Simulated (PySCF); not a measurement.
**Ho(NC)3 at several levels of theory**

Computed with PySCF 2.14.0 (density fitting, no spin-orbit coupling) at the geometry relaxed with PBE0:

```xyz
7
Ho(NC)3 (singlet in the valence; each metal's 4f electrons, 10 of them, lie in its core potential, out of spins and levels)
Ho    0.0000    0.0000    0.0000
N     2.1849    0.0000    0.0000
C     3.3720    0.0000    0.0000
N    -1.0925    1.8922    0.0000
C    -1.6860    2.9202    0.0000
N    -1.0925   -1.8922    0.0000
C    -1.6860   -2.9202    0.0000
```

| level | basis | state | HOMO (eV) | gap (eV) | charge on Ho1 (e) | population of f-type functions on Ho1 (polarisation alone where 4f lies in the core) | dipole about the centre of mass (D) | largest force component (eV/Å) |
| --- | --- | --- | --- | --- | --- | --- | --- | --- |
| PBE0 | Ho lcecp-1-SVP with ECP56, N def2-SVP, C def2-SVP | singlet | -8.79 | 5.29 | 1.38 | 0.05 | 0.00 | 0.00 |
| r2SCAN | the same | singlet | -7.59 | 3.75 | 1.37 | 0.05 | 0.00 | 0.45 |
| PBE0 | Ho lcecp-1-TZVP with ECP56, N def2-TZVP, C def2-TZVP | singlet | -8.93 | 5.43 | 1.83 | 0.05 | 0.00 | 0.93 |

In the lcecp rows the 4f levels are missing from HOMO and gap, and the state counts the valence alone.

Charges are Mulliken's, which hang on the basis. The relaxation used the grid (50, 194), these runs (75, 302) or, all-electron (x2c bases, spin-free X2C Hamiltonian), (99, 590).

Problem. What does M06-L with Ho lcecp-1-SVP with ECP56, N def2-SVP, C def2-SVP give here?

Solution. state singlet, HOMO (eV) -7.45, gap (eV) 4.02, charge on Ho1 (e) 1.51, population of f-type functions on Ho1 (polarisation alone where 4f lies in the core) 0.05, dipole about the centre of mass (D) 0.00, largest force component (eV/Å) 0.40. Time: 9.9 s on 2 threads of Arm Neoverse V2 (shared host), from an already converged density.

In the first row's basis the gap widens with exact exchange: 3.8 to 4.0 eV for r2SCAN, M06-L (none); 5.3 eV for PBE0 (a fixed share).

An lcecp potential fixes the number of 4f electrons, so in runs with it no electron can move into or out of that shell.
